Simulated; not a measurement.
Two structures of C$_{3}$H$_{9}$B, singlet, reached by relaxing down either side of one saddle point (PBE0-D4/def2-TZVP). Energies are electronic, without zero-point energy. Program: an electronic-structure code. Basis: def2-TZVPP and def2-QZVPP. Cores are frozen in the correlated methods. Extrapolation: Hartree–Fock as exp(−7.88 √X), correlation as X^−2.97. First:

B1  (-0.397, 0.688, 0.090)
C2  (0.501, -0.585, 0.111)
C3  (-0.107, -1.880, 0.633)
C4  (-0.055, 1.942, -0.770)
H5  (-0.775, 1.951, -1.603)
H6  (-1.389, 0.717, 0.774)
H7  (0.988, -0.734, -0.861)
H8  (1.335, -0.275, 0.769)
H9  (0.630, -2.684, 0.709)
H10  (-0.547, -1.736, 1.622)
H11  (-0.906, -2.232, -0.025)
H12  (0.946, 1.945, -1.209)
H13  (-0.226, 2.884, -0.241)
(Å)

Second:

| atom | x (Å) | y (Å) | z (Å) |
| --- | --- | --- | --- |
| B1 | -0.6628 | 1.8046 | 0.3974 |
| C2 | 0.4892 | -0.9189 | -0.3614 |
| C3 | -0.1467 | -2.0117 | 0.4781 |
| C4 | 0.0009 | 2.6795 | -0.4327 |
| H5 | -0.2585 | -0.3884 | -0.9595 |
| H6 | -1.2653 | 1.1155 | 1.1340 |
| H7 | 1.2252 | -1.3223 | -1.0611 |
| H8 | 1.0134 | -0.1889 | 0.2635 |
| H9 | 0.6016 | -2.5464 | 1.0675 |
| H10 | -0.8823 | -1.6036 | 1.1757 |
| H11 | -0.6606 | -2.7452 | -0.1472 |
| H12 | 0.7471 | 2.3790 | -1.1598 |
| H13 | -0.2011 | 3.7469 | -0.3943 |

Which bonds change from the first to the second?

C₃H₉B ([CH3][BH][CH2][CH3]) → CH₃B ([BH][CH2]) + C₂H₆ (CC); bonds formed: C2–H5; bonds broken: B1–C2, C4–H5.

Give the saddle point's structure and its height above each. (Judge from chemistry; the value comes from the calculation.)

The calculation gives: 2.666 eV above the first and 0.694 eV above the second (CCSD(T) at an estimated basis limit (MP2 extrapolated from triple and quadruple zeta, plus CCSD(T) − MP2 in triple zeta)).
```csv
atom,x (Å),y (Å),z (Å)
B1,-0.2615,1.0323,0.3349
C2,0.5801,-0.4948,0.0958
C3,-0.2452,-1.7360,0.3728
C4,-0.0219,2.0565,-0.6468
H5,-0.2350,0.3174,-0.7089
H6,-1.0433,0.9540,1.2287
H7,1.2114,-0.6109,-0.7927
H8,1.2786,-0.2914,0.9131
H9,0.3945,-2.6136,0.4872
H10,-0.8274,-1.6186,1.2881
H11,-0.9479,-1.9392,-0.4392
H12,0.6699,1.9385,-1.4782
H13,-0.5521,3.0056,-0.6550
```

No T1 diagnostic of these runs exceeds 0.011.

Labels in which every atom is bracketed show which atoms are joined, not bond orders.

For scale, one of the runs: CCSD(T)/def2-TZVPP, 250 basis functions, launched by `dft run in.yaml --threads 4 --pin off --events-out ev --progress --plain --max-ram 9574MiB`. Time: 2.2 min of wall clock on 4 CPU threads of an Intel Xeon; the host was shared. Peak host memory: 5.5 GiB.
